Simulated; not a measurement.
A set of 12 reactions (group exchange), with CCSD(T)/CBS values in kJ/mol:

```csv
reaction,ΔE
`COC(=O)O` + `C=CCC` → `C=C(CC)C(=O)O` + CH₃OH,10.6
`C[SiH2][SiH2]Cl` + `O[C](F)(F)[AlH2]` → `C[SiH2][SiH2][AlH2]` + `OC(F)(F)Cl`,127.1
`CC(C)[SiH3]` + `BrCBr` → `CC(Br)Br` + `CC[SiH3]`,-19.8
`[GeH3][SiH2][SiH2][SiH2][GeH2][GeH3]` + `N=CCl` → `N=[C](Cl)[GeH3]` + `[GeH3][SiH2][SiH2][SiH2][GeH3]`,53.1
`FC[SiH](F)CCl` + `[AlH3]` → `FC[SiH](F)[AlH2]` + `CCl`,10.8
`C#C/C=C\[SiH3]` + `CCCF` → `FCC[SiH3]` + `C#C/C=C/C`,-3.0
`FC#C[SeH]` + `CBCCO` → `CBC[SeH]` + `OCC#CF`,-37.1
`[SiH3]O[SiH](S)Cl` + `C=O` → `O=C[SiH](Cl)O[SiH3]` + H₂S,76.0
`C[O][AlH][BH]S` + `CSCF` → `C[O][AlH][CH2]F` + `CSBS`,-108.3
`CO[SiH](Cl)OC` + `C#C` → `C#C[SiH](OC)OC` + HCl,66.0
`CC(Cl)CCl` + `CCl` → `CC(Cl)CCCl` + HCl,-29.0
`C[Se][Se][SiH3]` + `N[SiH3]` → `N[SiH2][Se][SiH3]` + `C[SeH]`,-61.4
```

Program: an electronic-structure code. Geometries: PBE0-D4/def2-TZVP. ΔE: electronic, gas phase. CBS: MP2 limit from def2 TZ/QZ plus the TZ coupled-cluster correction, frozen cores. This one scheme is used for every species. Double bonds are as drawn, so ΔE can hold a change between cis and trans. Functionals use def2-TZVPP. B3LYP here is the variant with VWN-RPA as its local correlation; programs differ in this. For Br, Ge, Se outer-core shells are correlated without core-valence functions, which leaves a few kJ/mol of doubt a bond. Scalar relativity is left out up to krypton. One conformer a species, not always the lowest. Close contacts that the SMILES don't draw, and that count in the energies: Se···B 2.35 Å in `CBC[SeH]`.

Question: Give the mean, mean absolute and largest difference (level minus CCSD(T)/CBS, kJ/mol) for: PBE-D4, PBE0-D4, B3LYP-D4, B2PLYP, PBE, PBE0, B3LYP, HF/def2-TZVPP, MP2/def2-TZVPP, SCS-MP2/def2-TZVPP, MP2/def2-QZVPP, SCS-MP2/def2-QZVPP, MP2/CBS(def2), CCSD/CBS(def2). (Best estimate.)

Answer: The calculation gave: 
| level | mean | mean absolute | largest |
| --- | --- | --- | --- |
| PBE-D4 | -2.0 | 5.9 | -19.6 |
| PBE0-D4 | -1.0 | 4.6 | -17.6 |
| B3LYP-D4 | 1.7 | 3.5 | 8.5 |
| B2PLYP | 1.1 | 3.4 | 8.1 |
| PBE | -2.1 | 6.5 | -18.9 |
| PBE0 | -1.1 | 5.0 | -17.0 |
| B3LYP | 1.4 | 5.8 | 12.1 |
| HF/def2-TZVPP | 5.3 | 7.6 | 25.9 |
| MP2/def2-TZVPP | -0.3 | 3.0 | 8.9 |
| SCS-MP2/def2-TZVPP | 0.8 | 2.8 | 6.4 |
| MP2/def2-QZVPP | 0.3 | 3.3 | -8.1 |
| SCS-MP2/def2-QZVPP | 1.3 | 3.1 | 9.0 |
| MP2/CBS(def2) | 0.6 | 4.0 | 9.6 |
| CCSD/CBS(def2) | 0.9 | 1.4 | 4.2 |

The largest T1 diagnostic in the set is 0.015, for `C=O` (customary mark 0.02).

CCSD(T)/CBS is a level of theory with its own doubt, and the functionals carry their triple-zeta basis error, so these figures describe this set and don't rank the functionals.

Wall-clock times of runs on species here (2 to 20 atoms): PBE-D4/def2-TZVPP single point (46 runs), 0.2 to 23 s each on 2 to 4 threads, plus one NVIDIA H100 GPU for 6 of the runs; B3LYP-D4/def2-TZVPP single point (46 runs), 0.25 to 22 s each on 2 to 4 threads, plus one NVIDIA H100 GPU for 6 of the runs; PBE0-D4/def2-TZVP relaxation (46 runs), 0.6 s to 4.2 min each on 2 to 4 threads, plus one NVIDIA H100 GPU for 6 of the runs; PBE0-D4/def2-TZVP vibrational analysis (36 runs), 1.5 s to 7.8 min each on 2 to 4 threads, plus one NVIDIA H100 GPU for 2 of the runs. They ran on various AMD EPYC, Arm Neoverse and Intel Xeon processors (where recorded). Some hosts and some GPUs were shared with other jobs. The program was a development build.
